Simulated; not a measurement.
All-electron atom: the francium ion Fr83+ in [He] 2s2.

Calculated with a radial shooting solver on a logarithmic mesh with Libxc functionals: scalar-relativistic Kohn-Sham, PBE, spin-polarised, spherical densities, finite nucleus; Fermi nuclear charge, rms radius 5.6951 fm.

Energy parts (hartree):
total: -10565.0304
kinetic: 13444.2364
electron-nucleus: -24169.3735
Hartree: 246.1232
exchange-correlation: -86.0165

Orbitals (lengths in bohr, moments of r in powers of bohr; r(90%) holds 90 % of the orbital's charge):
| orbital | occ. | eigenvalue (hartree) | <r^4> | r(90%) |
|---|---|---|---|---|
| 1s | 2 | -4135.179 | 2.574e-07 | 0.0271 |
| 2s | 2 | -1035.890 | 0.00003107 | 0.0930 |
| 2p | 0 | -937.1331 | 0.00002518 | 0.0883 |
| 3s | 0 | -440.6185 | 0.0007550 | 0.205 |
| 3d | 0 | -394.9055 | 0.0004651 | 0.184 |

The highest occupied level is 2s at -28188 eV. Summed over all electrons, <r^2> = 0.009128 bohr^2, which gives a Langevin (diamagnetic) susceptibility term of -0.00723 x 10^-6 cm^3/mol. For comparison, the ionisation energy in NIST's Atomic Spectra Database is 28260 eV (theoretical). In exact Kohn-Sham theory the highest level is minus the ionisation energy, but local and semilocal functionals leave it too shallow, through self-interaction and a potential that decays too fast; potentials with the right tail come closer.

Beside tabulated values, note that scalar-relativistic runs lack spin-orbit coupling.

Timing: the calculation behind this took 0.07 s of wall time on one thread (processor not recorded).
